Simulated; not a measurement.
Consider the ligand exchange at the In–Te bond: `[CH3][In]([NH2])[TeH]` + silanol → `[CH3][In]([NH2])[O][SiH3]` + H₂Te.

Gas-phase electronic energies from the program, PBE0-D4/def2-TZVP geometries. CBS: MP2 limit from def2 TZ/QZ plus the TZ coupled-cluster correction, frozen cores. DFT in def2-TZVPP. B3LYP here is the variant with VWN-RPA as its local correlation; programs differ in this. def2 core potentials past Kr. For In, Te outer-core shells are correlated without core-valence functions, which leaves a few kJ/mol of doubt a bond. One conformer a species, not always the lowest.

| level | ΔE (kJ/mol) | difference from CCSD(T)/CBS |
| --- | --- | --- |
| LDA (SPW92) | 75.6 | 4.3 |
| revPBE-D4 | 70.3 | -1.0 |
| BLYP-D4 | 63.4 | -7.9 |
| PBE0-D4 | 78.8 | 7.5 |
| B3LYP-D4 | 68.6 | -2.7 |
| ωB97X-V | 65.4 | -5.9 |
| B2PLYP | 69.3 | -2.0 |
| PBE | 75.0 | 3.7 |
| BLYP | 65.9 | -5.4 |
| PBE0 | 79.7 | 8.4 |
| LC-ωPBE | 67.3 | -4.0 |
| RPA@PBE/def2-TZVPP | 57.6 | -13.7 |
| HF/def2-SVP | 72.8 | 1.5 |
| CCSD(T)/def2-SVP | 62.3 | -9.0 |
| CCSD(T)/def2-TZVPP | 65.4 | -5.9 |
| SCS-MP2/def2-QZVPP | 70.2 | -1.1 |
| CCSD(T)/CBS | 71.3 | 0 |

Largest T1 diagnostic among the species: 0.014.

From BLYP to BHLYP (50 % exact exchange), in def2-TZVPP and without D4, ΔE moves by +6.3 kJ/mol. Leaving LDA and LC-ωPBE aside and taking each functional with its dispersion term where it has one, the values, not all of them listed here, spread over 24.3 kJ/mol, from B97M-V to HSE06-D4. At CCSD(T), def2-SVP lies −9.0 kJ/mol from the extrapolated value and def2-TZVPP −5.9 kJ/mol.

CCSD(T)/CBS has its own doubt, a few kJ/mol and more with outer-core shells, so smaller differences from it don't rank the levels.

Wall-clock times of runs on species here (3 to 13 atoms): HSE06-D4/def2-TZVPP single point, 0.35 s on 2 threads; PBE0-D4/def2-TZVP vibrational analysis (4 runs), 1.5 s to 2.3 min each on 2 threads, plus one NVIDIA H100 GPU for 2 of the runs. The processor was AMD EPYC 7R13 (where recorded). Some hosts and some GPUs were shared, and the program was a development build.
